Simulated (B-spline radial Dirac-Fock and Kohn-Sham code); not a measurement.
## Cf⁵⁺: non-radiative channels of the 3d3/2 vacancy

System: Cf⁵⁺ in the configuration [Rn] 5f7, inside a Watson sphere of charge -5 and radius 2 Å (a model of the Madelung potential; inside it an electron's potential energy is raised by 36.0 eV).

These are calculated numbers from a radial finite-basis atomic code; the model is independent-particle rates on relativistic LDA orbitals of the hole state (multipoles up to L = 3, Coulomb Auger matrix elements, transition energies from Dirac-Fock). Kinetic energies are configuration averages from the vacuum level; the two-hole energies are estimated from single-hole states.

```
transition  kinetic energy (eV)  width (meV)  share (%)
   M4-M5O4                31.71          216        5.1
   M4-M5O6                177.3          127        3.0
   M4-N3N4               2109.9          193        4.5
   M4-N4N4               2410.4          183        4.3
   M4-N4N5               2470.0          354        8.3
   M4-N4N6               2870.5          229        5.4
   M4-N4N7               2882.8          267        6.3
   M4-N5N6               2927.4          278        6.5
   M4-N6N6               3324.6          276        6.5
   M4-N6N7               3339.4          787       18.5
```

The listed channels hold 69 % of the non-radiative rate. Summed by principal shells, of 4.25 eV in all: MNN 72.3 %, MNO 16.5 %, MMO 9.1 %, MOO 1.0 %, MNP 0.7 %, MMP 0.3 %.
